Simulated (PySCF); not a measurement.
Simulated Si 2p region for `C1C[SiH2]N[SiH2]1`, binding energy against the vacuum level.

Every computed line was given a Gaussian of 0.6 eV full width at half maximum and an area set by the number of equivalent atoms (split 2:1 within a doublet); the highest printed point is 100. Method used: PySCF, delta-SCF UKS SCAN, pcX-2 on the ionised atom, pcseg-1 elsewhere, spin-free X2C.

binding energy (eV), intensity and a bar:
```
    105.8          1 
    105.9          2 #
    106.0          6 ##
    106.1         13 ####
    106.2         27 ########
    106.3         47 ##############
    106.4         70 #####################
    106.5         90 ###########################
    106.6        100 ##############################
    106.7         97 #############################
    106.8         85 ##########################
    106.9         72 #####################
    107.0         62 ###################
    107.1         58 #################
    107.2         55 #################
    107.3         50 ###############
    107.4         40 ############
    107.5         28 ########
    107.6         17 #####
    107.7          9 ###
    107.8          4 #
    107.9          2 
    108.0          1 
    108.1          0
```

Question: Count the maxima, the lines and the sites behind this envelope.

Answer: The curve has 1 maximum (at 106.6 eV). Under it lie 2 lines from 1 inequivalent silicon site, drawn as a 2p3/2, 2p1/2 pair. At this width some lines have no maximum of their own.

Question: Decompose the envelope and assign each component. Numbering: `[CH2:1]1[CH2:2][SiH2:3][NH:4][SiH2:5]1`.

Answer: 
| position (eV) | relative area | line | atoms | environment |
| --- | --- | --- | --- | --- |
| 106.61 | 1.33 | Si 2p3/2 | Si3/Si5 | SiH2 silicon |
| 107.23 | 0.67 | Si 2p1/2 | Si3/Si5 | SiH2 silicon |

Question: What are the centre and the root-mean-square width of the whole band?

Answer: The area-weighted mean of the lines is 106.82 eV. Their own spread about it is 0.29 eV (rms) and each Gaussian has σ = 0.6/2.355 = 0.25 eV; the variances add, which gives 0.39 eV.

Shake-up satellites, vibrational structure and lifetime widths aren't simulated. Atoms equivalent by their bonding share one computed value, that of the first of them. The 2p values add to the ΔSCF energy of one spin-free hole a correction within the shell (spin–orbit coupling, ligand field). 2p1/2 minus 2p3/2 (ligand field included): Si 0.62 eV. Geometry: PBE0-D3(BJ)/def2-SVP, one conformer, isolated molecule.

Time: 34 s of wall time. Hardware: an Arm Neoverse V1 with one thread (shared host).
